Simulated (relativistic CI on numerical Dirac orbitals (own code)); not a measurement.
**W3+: computed level list**

Method of calculation: Dirac-Coulomb-Breit CI, orbitals from a KLI potential per configuration, model QED (radiative potential, 1s self-energy scaled to tabulated hydrogen-like ionisation energies), valence Slater integrals scaled by 0.85, P86 correlation energy added to each configuration (own radial code, finite nucleus).

Configuration list (outside the closed core [Kr] 4d10 4f14 5s2): 5p⁶5d³, 5p⁶5d²6s, 5p⁶5d²6p, 5p⁶5d²5f, 5p⁶5d6s6p, 5p⁶5d²5g, 5p⁶5d²6d, 5p⁶5d²7s, 5p⁶5d²7p, 5p⁵5d⁴, 5p⁶5d²8s, 5p⁶5d²7d, 5p⁶5d²6f, 5p⁶5d²8p, 5p⁶5d5f6s, 5p⁶5d²8d, 5p⁶5d6p7s, 5p⁵5d³5f, 5p⁵5d³5g, 5p⁶5d6s², 5p⁶6s²6p, 5p⁶5f6s², 5p⁶5g6s², 5p⁶6s²6d, 5p⁶6s²7s, 5p⁶5d5f², 5p⁶5f²6s, 5p⁶5f²6p, 5p⁶5f³, 5p⁶5f²5g, 5p⁶5f²6d, 5p⁶5f²7s, 5p⁶5d6p², 5p⁶6s6p², 5p⁶6p³, 5p⁶5f6p², 5p⁶5g6p², 5p⁶6p²6d, 5p⁶6p²7s, 5p⁶5d6s7s, 5p⁶6s6p7s, 5p⁶5f6s7s, 5p⁶5g6s7s, 5p⁶6s6d7s, 5p⁶6s7s², 5p⁶5d5g², 5p⁶5g²6s, 5p⁶5g²6p, 5p⁶5f5g², 5p⁶5g³, 5p⁶5g²6d, 5p⁶5g²7s, 5p⁶5d5g6s, 5p⁶5g6s6p, 5p⁶5f5g6s, 5p⁶5g6s6d, 5p⁶5d5f6p, 5p⁶5f6s6p, 5p⁶5f5g6p, 5p⁶5f6p6d, 5p⁶5f6p7s. Double excitations out of closed p, d and f shells are left out; levels of such configurations are missing from the list, as are those of other unlisted configurations, and high levels can miss mixing partners. Some configurations lack a mixing partner that the ground configuration has, which tends to put them too high.

The lowest computed level is 5p⁶5d³ ⁴F3/2, with 90 % of that term; Hund's rules for 5p⁶5d³ give ⁴F with J = 3/2, in agreement.

```
No.  Configuration  Term     J  E (cm⁻¹)    %  Next component (%)
  1         5p⁶5d³    ⁴F   3/2       0.0   90                9 ²D
  2         5p⁶5d³    ⁴F   5/2    2985.2   96                3 ²D
  3         5p⁶5d³    ⁴F   7/2    5888.2   93                6 ²G
  4         5p⁶5d³    ⁴F   9/2    8354.2   78               18 ²G
  5         5p⁶5d³    ⁴P   3/2   10576.9   43               38 ²P
  6         5p⁶5d³    ⁴P   1/2   11955.4   62               36 ²P
  7         5p⁶5d³    ²G   7/2   14670.8   91                6 ⁴F
  8         5p⁶5d³    ²H   9/2   15447.3   53               30 ²G
  9         5p⁶5d³    ⁴P   5/2   16704.0   91                8 ²D
 10         5p⁶5d³    ²P   1/2   17982.4   58               37 ⁴P
 11         5p⁶5d³    ⁴P   3/2   18053.0   46               40 ²D
 12         5p⁶5d³    ²H  11/2   21202.3  100                    
 13         5p⁶5d³    ²D   5/2   22302.2   85                7 ⁴P
 14         5p⁶5d³    ²G   9/2   22693.3   50               44 ²H
 15         5p⁶5d³    ²P   3/2   24275.4   48               35 ²D
 16         5p⁶5d³    ²F   5/2   28095.1   85                8 ²D
 17         5p⁶5d³    ²F   7/2   28268.0   93       4 5p⁶5d²6s ²F
 18      5d²(3F)6s    ⁴F   3/2   37893.5   95                4 ²D
 19      5d²(3F)6s    ⁴F   5/2   40017.7   91                4 ²D
 20         5p⁶5d³    ²D   5/2   43086.9   89                5 ²F
 21         5p⁶5d³    ²D   3/2   43475.2   97       1 5p⁶5d6s² ²D
 22      5d²(3F)6s    ⁴F   7/2   43622.5   97                2 ²F
 23      5d²(3F)6s    ⁴F   9/2   47489.0   96                4 ²G
 24      5d²(3P)6s    ⁴P   1/2   50494.3   95                3 ²S
 25      5d²(3F)6s    ²F   5/2   50789.5   38               27 ²D
 26      5d²(3P)6s    ⁴P   3/2   52348.8   91                8 ²D
 27      5d²(3P)6s    ⁴P   5/2   53660.6   47               42 ²F
 28      5d²(1D)6s    ²D   3/2   56447.8   74                9 ²P
 29      5d²(3F)6s    ²F   7/2   57221.0   68               26 ²G
 30      5d²(1D)6s    ²D   5/2   60371.7   59               30 ⁴P
 31      5d²(1G)6s    ²G   9/2   61390.8   94                4 ⁴F
 32      5d²(1G)6s    ²G   7/2   62578.2   72               24 ²F
 33      5d²(3P)6s    ²P   1/2   64235.6   88         5 5p⁶5d³ ²P
 34      5d²(3P)6s    ²P   3/2   68736.3   84                8 ²D
 35      5d²(1S)6s    ²S   1/2   81178.6   92                4 ²P
 36      5d²(3F)6p   ⁴G°   5/2   89542.9   65              29 ²F°
 37      5d²(3F)6p   ⁴F°   3/2   94116.6   53              34 ²D°
 38       5p⁶5d6s²    ²D   3/2   94544.8   94       2 5p⁶5d6p² ²D
 39      5d²(3F)6p   ⁴G°   7/2   96398.1   79              11 ²F°
 40      5d²(3F)6p   ⁴F°   5/2   98191.2   38              25 ²D°
 41       5p⁶5d6s²    ²D   5/2  101530.3   95       2 5p⁶5d6p² ²D
 42      5d²(3F)6p   ⁴F°   5/2  102054.7   39              22 ⁴G°
 43      5d²(3F)6p   ⁴G°   9/2  102295.8   59              18 ⁴F°
 44      5d²(3P)6p   ⁴D°   1/2  102450.7   66              15 ²S°
 45      5d²(3F)6p   ²D°   3/2  103290.3   56              25 ⁴F°
 46      5d²(3F)6p   ⁴F°   7/2  103630.0   48              23 ⁴D°
 47      5d²(3P)6p   ⁴D°   3/2  104095.3   39              26 ²P°
 48      5d²(3P)6p   ²S°   1/2  104932.1   47              27 ⁴P°
 49      5d²(3F)6p   ²F°   7/2  106144.0   29              26 ⁴D°
 50      5d²(3F)6p   ⁴D°   5/2  106649.2   58              22 ²F°
 51      5d²(3F)6p   ⁴D°   1/2  107064.0   82              13 ²P°
 52      5d²(3P)6p   ⁴D°   3/2  107500.0   46              20 ⁴S°
 53      5d²(3F)6p   ⁴G°   9/2  108132.2   41              28 ⁴F°
 54      5d²(3F)6p   ²F°   5/2  109635.5   38              29 ²D°
 55      5d²(3F)6p   ²G°   7/2  109750.2   55              28 ⁴F°
 56      5d²(3F)6p   ⁴G°  11/2  111452.5   96               4 ²H°
 57      5d²(3F)6p   ⁴D°   3/2  111774.8   74              21 ²D°
 58      5d²(1D)6p   ²F°   7/2  111795.0   57              24 ⁴D°
 59      5d²(3P)6p   ⁴S°   3/2  113061.1   50              21 ²D°
 60      5d²(1G)6p   ²H°   9/2  113256.6   41              39 ⁴F°
 61      5d²(1D)6p   ²F°   5/2  113746.0   61              24 ⁴D°
 62      5d²(1G)6p   ²G°   7/2  114508.8   56              25 ⁴D°
 63      5d²(1D)6p   ²P°   1/2  115770.6   40              37 ⁴P°
 64      5d²(3P)6p   ⁴D°   5/2  116264.8   52              34 ²D°
 65      5d²(3P)6p   ⁴P°   3/2  116503.0   61              18 ²P°
 66      5d²(1D)6p   ²D°   5/2  117985.4   37              28 ⁴P°
 67      5d²(3F)6p   ²G°   9/2  118151.7   83              10 ⁴F°
 68      5d²(3P)6p   ⁴D°   7/2  118833.5   54              35 ²F°
 69      5d²(1D)6p   ²P°   3/2  119297.3   37              33 ²D°
 70      5d²(1D)6p   ²P°   1/2  120298.2   43              31 ⁴P°
```

Energies count from the lowest computed level; ° marks odd parity. Percentages are summed over parent terms; the parents shown are those of the largest component, closed shells are left out there.

The mean weight of the leading LS term, summed over parents, in these 70 levels is 67 %, and that of the leading jj configuration (from the same eigenvectors) 67 %.

Correlation outside the listed configurations is missing or only estimated. Rates and lifetimes follow the computed energies, as ν³ (E1, M1) or ν⁵ (E2), and can be off by large factors. Over the whole run, shown here or not, 43 excited levels up to 115423 cm⁻¹ could be paired with measured ones (the extract of the measured tables used here holds 66 up to that energy). Computed and measured energies differ by 3597 cm⁻¹ on average and 24956 at most. Of these pairs 14 are doubtful; for the other 29 the mean difference is 3046 cm⁻¹ and the largest 7373. Even a pair in which no doubt was found can be wrongly paired or wrongly tabulated, most likely where its miss stands apart from the others of its configuration. Levels without a partner can miss by more.

The 5 pairs that miss most, in cm⁻¹ above the ground level. Purity is the weight of the leading LS term in the computed level. A pair is called doubtful where the pairing or the tabulated value may be wrong.

| Level | Measured | Computed | Miss | Purity (%) | Paired by | Pairing |
| --- | --- | --- | --- | --- | --- | --- |
| 5p⁶5d³ ²D3/2 | 18519 | 43475 | +24956 | 97 | term and order | doubtful: the name repeats in the configuration |
| 5p⁶5d²6s ⁴F3/2 | 32692 | 37893 | +5201 | 95 | term | no doubt found |
| 5p⁶5d6s² ²D3/2 | 87172 | 94545 | +7373 | 94 | term | no doubt found |
| 5p⁶5d6s² ²D5/2 | 94725 | 101530 | +6805 | 95 | term | no doubt found |
| 5p⁶5d²6p ²G°7/2 | 108872 | 114509 | +5637 | 56 | term and parent | doubtful: the computed level holds only 56 % of that term |

Measured levels: as listed in J. Phys. B 45, 035001 (2012).

LS names give the leading component of a level, which can be under half, so a name can repeat, a term be missing and a line seem to break the LS rules.

Run time: the calculation behind this took 9.4 s of wall time on one thread of AMD EPYC 9R45 (Zen 5). The host was shared with other jobs, which can slow a run.
